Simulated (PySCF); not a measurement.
Highest harmonic wavenumber (cm⁻¹) of eight silicon and germanium compounds: PBE-D3(BJ) beside B3LYP-D3(BJ), computed with PySCF for isolated molecules in the bases named; differences from unrounded values. The eight are the first of their class met in an unordered collection, after screening for sound electronic states; none was chosen by its value. Each level has its own optimised geometry.

```json
[
 {"molecule": "C3H8OSi, SMILES C=CO[SiH2]C", "basis": "def2-SVP", "B3LYP-D3(BJ)": "3254", "PBE-D3(BJ)": "3195", "difference": "-60"},
 {"molecule": "CH6ClNO2Si, SMILES NC[Si](O)(Cl)O", "basis": "def2-SVP", "B3LYP-D3(BJ)": "3881", "PBE-D3(BJ)": "3768", "difference": "-113"},
 {"molecule": "N,N-disilylpropan-2-amine (C3H13NSi2), SMILES CC(C)N([SiH3])[SiH3]", "basis": "def2-SVP", "B3LYP-D3(BJ)": "3127", "PBE-D3(BJ)": "3075", "difference": "-52"},
 {"molecule": "C4H10OSi, SMILES CC1([SiH2]O)CC1", "basis": "def2-SVP", "B3LYP-D3(BJ)": "3870", "PBE-D3(BJ)": "3760", "difference": "-110"},
 {"molecule": "C3H8OSi, SMILES C1[SiH](CC1)O", "basis": "def2-SVP", "B3LYP-D3(BJ)": "3889", "PBE-D3(BJ)": "3782", "difference": "-107"},
 {"molecule": "Si(H)(Cl)(OH)(OMe) (CH5ClO2Si), SMILES CO[SiH](O)Cl", "basis": "def2-SVP", "B3LYP-D3(BJ)": "3869", "PBE-D3(BJ)": "3760", "difference": "-110"},
 {"molecule": "CH5FOSi2, SMILES F[Si@H]1CO[SiH2]1", "basis": "def2-SVP", "B3LYP-D3(BJ)": "3076", "PBE-D3(BJ)": "3013", "difference": "-63"},
 {"molecule": "C₃H₉ClOSi, SMILES COC[Si@H](C)Cl", "basis": "def2-SVP", "B3LYP-D3(BJ)": "3145", "PBE-D3(BJ)": "3098", "difference": "-47"}
]
```

PBE-D3(BJ) lies below B3LYP-D3(BJ) in 8 and above it in 0 of the eight; the mean signed difference is -83 and the largest -113 cm⁻¹.
